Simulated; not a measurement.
Q: Rn V, 82 electrons, occupied as [Hg] 6p2. Method: Dirac Kohn-Sham, PBE, spin-unpolarised, spherical densities, point nucleus; open shells are shared between the two j in proportion to 2j + 1; speed of light set to 1370.36 atomic units (10 times the physical value, a model run); computed with a radial shooting solver on a logarithmic mesh with Libxc functionals. Some entries of the table are withheld. Estimate them.

orbital      occ.  eigenvalue (hartree)  <r> (bohr)
1s1/2           2             -3211.669     0.01757
2s1/2           2                   (1)     0.07373
2p1/2           2             -530.0579     0.06221
2p3/2           4             -529.2912     0.06230
3s1/2           2             -135.2272      0.1847
3p1/2           2             -125.9742         (2)
3p3/2           4             -125.8039         (3)
3d3/2           4             -108.5468      0.1527
3d5/2           6             -108.5001      0.1527
4s1/2           2             -32.90933      0.3998
4p1/2           2             -28.76087      0.4009
4p3/2           4             -28.71873      0.4012
4d3/2           4             -21.03485      0.4016
4d5/2           6             -21.02451      0.4017
4f5/2           6             -10.50894      0.3992
4f7/2           8             -10.50618      0.3993
5s1/2           2                   (4)      0.8579
5p1/2           2                   (5)      0.9064
5p3/2           4                   (6)      0.9071
5d3/2           4                   (7)       1.053
5d5/2           6                   (8)       1.053
6s1/2           2              -2.01548       1.929
6p1/2    0.666667              -1.61408       2.148
6p3/2     1.33333              -1.61261       2.149

A: 
(1) 2s1/2 eigenvalue (hartree): -549.2953
(2) 3p1/2 <r> (bohr): 0.1755
(3) 3p3/2 <r> (bohr): 0.1756
(4) 5s1/2 eigenvalue (hartree): -7.46528
(5) 5p1/2 eigenvalue (hartree): -5.97653
(6) 5p3/2 eigenvalue (hartree): -5.96770
(7) 5d3/2 eigenvalue (hartree): -3.45557
(8) 5d5/2 eigenvalue (hartree): -3.45392

Time and hardware: the calculation behind this took 0.4 s (wall time) on one thread (processor not recorded).
